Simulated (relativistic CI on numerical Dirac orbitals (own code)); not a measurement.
Radial Dirac CI calculation of P⁺.

Command:

```sh
python run_levels.py task.json out
```

Input:

```
atom P  Z=15  charge=1  electrons=14
nucleus A=31  rms_radius_fm=3.1889
hamiltonian dirac-coulomb  breit=on  qed=on  c_scale=1
orbitals kli  potential=per-configuration
slater_scale 1
correlation none
mixing on
grid step=0.0125 r_max=51.4
scf mixing=0.4 start=previous max_iterations=20 tolerance=2e-08 node_fill=0.05
configurations
  [Ne] 3s2 3p2
end
```

Output:

```
SCF 1: [Ne] 3s2 3p2
 iter      energy (Ha)   residual   last orbital (Ha)
    1      -340.216697   8.39e-01     -0.42139
    2      -341.012474   2.85e-01     -0.56865
    3      -341.160313   4.41e-02     -0.68377
    4      -341.164541   1.15e-02     -0.69338
    5      -341.164976   1.10e-03     -0.68929
    6      -341.164987   1.15e-04     -0.68766
    7      -341.164987   7.06e-05     -0.68783
    8      -341.164988   1.78e-06     -0.68773
    9      -341.164988   8.20e-08     -0.68773
   10      -341.164988   2.03e-08     -0.68773
   11      -341.164988   1.25e-10     -0.68773
orbital energies (Ha): 1s -77.1122  2s -7.0540  2p1/2 -5.2441  2p3/2 -5.2104  3s -1.0185  3p1/2 -0.6900  3p3/2 -0.6877
configuration averages (Ha): Dirac-Coulomb, Breit, QED
  3p2                           -341.164988    0.069765    0.045779
levels: no., configuration, term, J, E (cm-1), weight
   1 3p2                    3P   0                0.0  1.00
   2 3p2                    3P   1              165.9  1.00
   3 3p2                    3P   2              478.3  1.00
   4 3p2                    1D   2            11502.0  1.00
   5 3p2                    1S   0            28268.8  1.00
lowest total energy -341.076377 Ha
end: converged
```

Against the reference input this run has: start potential previous, iteration limit 20. The reference run ends at -341.076377 Ha with Breit and QED terms. The change (start potential previous, iteration limit 20) leaves the energy and the levels as they were.

With so few configurations and no correlation, terms lie too far apart (by 10 to 50 % or more near neutrality), their order can be wrong, and levels of other configurations are missing.
